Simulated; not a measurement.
Task: Spin polarisation of the 5f9 shell in Bk+. Start: [Rn] 5f(up 4.5, down 4.5) 7s(up 0.5, down 0.5); electrons of 5f are moved from spin down to spin up, other shells keep equal spins. Method: non-relativistic Kohn-Sham, PBEsol, spin-polarised, spherical densities, point nucleus; computed with a radial shooting solver on a logarithmic mesh with Libxc functionals. Estimate the energy gained and the exchange splitting at a moment of 5 Bohr magnetons.

Result: At moment 5 the spin-polarisation energy is -3.667 eV and the 5f exchange splitting 2.940 eV, that is 0.588 eV per Bohr magneton; E = -I m^2/4 would give I = 0.587 eV.

Cost: of two timed runs behind this, the shorter took 0.36 s of wall time and the longer 0.38 s, on one thread (processor not recorded).
